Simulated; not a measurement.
Task: Og, 118 electrons, occupied as [Rn] 5f14 6d10 7s2 7p6 (a chosen configuration; the ground configuration is not known). Calculated with a radial shooting solver on a logarithmic mesh with Libxc functionals: scalar-relativistic Kohn-Sham, SCAN, spin-polarised, spherical densities, finite nucleus; meta-GGA in the generalised Kohn-Sham scheme; Fermi nuclear charge, rms radius 6.14 fm (estimated from 0.836 A^(1/3) + 0.57 fm). Some entries of the table are withheld. Estimate them.

| orbital | occ. | eigenvalue (hartree) | <r> (bohr) |
|---|---|---|---|
| 1s | 2 | -8191.421 | 0.008799 |
| 2s | 2 | -1717.040 | 0.03705 |
| 2p | 6 | -1234.721 | 0.03875 |
| 3s | 2 | -467.4449 | 0.09755 |
| 3p | 6 | -339.5567 | 0.1092 |
| 3d | 10 | -270.4854 | 0.1015 |
| 4s | 2 | -138.0870 | 0.2081 |
| 4p | 6 | -96.79949 | 0.2383 |
| 4d | 10 | -70.48700 | 0.2468 |
| 4f | 14 | -47.23417 | 0.2331 |
| 5s | 2 | -38.23100 | (1) |
| 5p | 6 | -24.35641 | 0.4775 |
| 5d | 10 | -14.53468 | 0.5342 |
| 6s | 2 | (2) | 0.8054 |
| 5f | 14 | -5.72055 | 0.6106 |
| 6p | 6 | -4.12541 | 1.002 |
| 6d | 10 | -1.33834 | 1.299 |
| 7s | 2 | -1.02070 | 1.812 |
| 7p | 6 | -0.27355 | 2.683 |

Result: 
(1) 5s <r> (bohr): 0.4076
(2) 6s eigenvalue (hartree): -8.11452

Cost: the run behind this needed 0.52 s on one thread (processor not recorded).
